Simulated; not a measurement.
All-electron atom: Cf in [Rn] 5f10 7s1.5 7p0.5 (fractional occupations, a model configuration).

Method: non-relativistic Kohn-Sham, BLYP, spin-polarised, spherical densities, point nucleus; open shells are filled with parallel spins first (spin-orbit coupling, left out, can overturn this in heavy ions); relativity is left out, which matters for an element this heavy; computed with a radial shooting solver on a logarithmic mesh with Libxc functionals.

Energy parts (eV):
part                       energy
total                  -811527.23
kinetic                 811399.50
electron-nucleus      -1925697.48
Hartree                 315949.91
exchange-correlation    -13179.16

Orbitals (lengths in bohr, moments of r in powers of bohr):
orbital  occ.  eigenvalue (eV)       <r^4>
1s up       1        -114553.2   2.540e-07
1s down     1        -114553.2   2.540e-07
2s up       1        -20121.56  0.00003932
2s down     1        -20121.50  0.00003932
2p up       3        -19510.97  0.00002428
2p down     3        -19510.94  0.00002428
3s up       1        -5172.439    0.001240
3s down     1        -5171.704    0.001240
3p up       3        -4869.327    0.001068
3p down     3        -4868.650    0.001068
3d up       5        -4302.636   0.0006722
3d down     5        -4302.136   0.0006721
4s up       1        -1343.524     0.02288
4s down     1        -1343.245     0.02286
4p up       3        -1200.385     0.02320
4p down     3        -1200.087     0.02318
4d up       5        -932.5414     0.02329
4d down     5        -932.1836     0.02326
4f up       7        -558.8045     0.02167
4f down     7        -558.2392     0.02163
5s up       1        -291.8319      0.3791
5s down     1        -289.4848      0.3776
5p up       3        -234.1696      0.4501
5p down     3        -231.7451      0.4485
5d up       5        -132.1370      0.7002
5d down     5        -129.5839      0.7003
5f up       7         -13.4178       4.201
5f down     3         -11.0385       4.807
6s up       1         -38.8060       10.72
6s down     1         -37.3364       11.21
6p up       3         -23.1759       19.06
6p down     3         -22.0359       20.23
7s up       1          -3.6129       856.8
7s down   0.5          -3.2191       945.7
7p up     0.5          -1.5233        2832
7p down     0          -1.2101        3796

The highest occupied level is 7p up at -1.523 eV. Virial ratio -V/T = 2.00016. Spin moment in Bohr magnetons: 5. The spin density at the nucleus is 4.385 e/bohr^3 (1s 0.007, 2s -0.301, 3s -0.658, 4s 0.025, 5s -2.392, 6s 3.261, 7s 4.443). Summed over all electrons, <r^2> = 113.2 bohr^2, which gives a Langevin (diamagnetic) susceptibility term of -89.6 x 10^-6 cm^3/mol. The electron density at the nucleus is 6.808e+05 e/bohr^3.

Cost: the calculation behind this took 0.38 s of wall time on one thread (processor not recorded).
